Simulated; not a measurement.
Input (PBE/def2-TZVP):

Input:
```yaml
crystal:
  periodic: [false, false, false]
  atoms:
    - {symbol: B, position_ang: [-0.00000000, -0.00000000, 0.00000000]}
    - {symbol: H, position_ang: [-1.14940675, -0.10568714, -0.28676459]}
    - {symbol: H, position_ang: [0.42885717, -0.56396088, 0.95528489]}
    - {symbol: H, position_ang: [0.72054958, 0.66964802, -0.66852031]}
basis:
  gaussian:
    orbitals: def2-TZVP
hamiltonian:
  xc: {name: PBE}
relax: {f_tol: 0.003, max_steps: 100}
```

Output:

```
Functional definition: PBE
integrals: 0.00 GiB planned
301 factors; their error is unknown
mean field: 0.07 GiB planned
mean field evaluation 1: about -721.0077 eV, gradient 2.0e1 eV
mean field evaluation 2: about -721.4671 eV, gradient 1.7e1 eV
mean field evaluation 4: about -722.5304 eV, gradient 1.0e-1 eV
mean field evaluation 8: about -722.5223 eV, gradient 1.3e-2 eV
mean field -722.52227270 eV, -26.5522037784 hartree, gradient 5.8e-5 eV, S^2 0.000000; 0 other end points of the search recorded, 0 dependent functions left out
the calculation of the forces begins
reference -722.52230667 eV, -26.5522050269 hartree; 4, 4 occupied and 45, 45 virtual orbitals, 301 factors
relax step   1: F+E_penalty+E_count = -722.52227270 eV  Δ(F+E_penalty+E_count) = +0.000e0 eV  max|allowed force component| = 2.340e-1 eV/Å  Δτ_max = 0.0000 Å  (21 SCF iters, accepted)
these checks for a lower state are left out or cut short: starts, cluster_reference, orbital_swaps, neighbouring_geometries, increment
integrals: 0.00 GiB planned
301 factors; their error is unknown
mean field: 0.07 GiB planned
mean field evaluation 16: about -722.5338 eV, gradient 2.6e-4 eV
mean field -722.52560965 eV, -26.5523264093 hartree, gradient 1.4e-5 eV, S^2 0.000000; 0 other end points of the search recorded, 0 dependent functions left out
the calculation of the forces begins
reference -722.52564368 eV, -26.5523276597 hartree; 4, 4 occupied and 45, 45 virtual orbitals, 301 factors
relax step   2: F+E_penalty+E_count = -722.52560965 eV  Δ(F+E_penalty+E_count) = -3.337e-3 eV  max|allowed force component| = 6.911e-2 eV/Å  Δτ_max = 0.0071 Å  (23 SCF iters, accepted)
these checks for a lower state are left out or cut short: starts, cluster_reference, orbital_swaps, neighbouring_geometries, increment
integrals: 0.00 GiB planned
301 factors; their error is unknown
mean field: 0.07 GiB planned
mean field -722.52593669 eV, -26.5523384278 hartree, gradient 4.9e-6 eV, S^2 0.000000; 0 other end points of the search recorded, 0 dependent functions left out
the calculation of the forces begins
reference -722.52597074 eV, -26.5523396790 hartree; 4, 4 occupied and 45, 45 virtual orbitals, 301 factors
relax step   3: F+E_penalty+E_count = -722.52593669 eV  Δ(F+E_penalty+E_count) = -3.270e-4 eV  max|allowed force component| = 8.542e-4 eV/Å  Δτ_max = 0.0030 Å  (19 SCF iters, accepted)
integrals: 0.00 GiB planned
301 factors; their error is unknown
mean field: 0.07 GiB planned
mean field evaluation 32: about -721.0616 eV, gradient 2.0e1 eV
mean field -722.52593669 eV, -26.5523384278 hartree, gradient 5.1e-6 eV, S^2 0.000000; 1 other end points of the search recorded, 0 dependent functions left out
the calculation of the forces begins
reference -722.52597074 eV, -26.5523396790 hartree; 4, 4 occupied and 45, 45 virtual orbitals, 301 factors
Total energy: -722.52597074 eV, -26.5523396790 hartree
Atom 0 at    -0.000000    -0.000000    -0.000000 Å, force    -0.000001    -0.000000    -0.000000 eV/Å
Atom 1 at    -1.159200    -0.106588    -0.289208 Å, force    -0.000854    -0.000079    -0.000213 eV/Å
Atom 2 at     0.432511    -0.568766     0.963424 Å, force     0.000320    -0.000418     0.000709 eV/Å
Atom 3 at     0.726689     0.675354    -0.674216 Å, force     0.000536     0.000497    -0.000495 eV/Å
Dipole moment:     0.000001     0.000000     0.000000 e Å
```
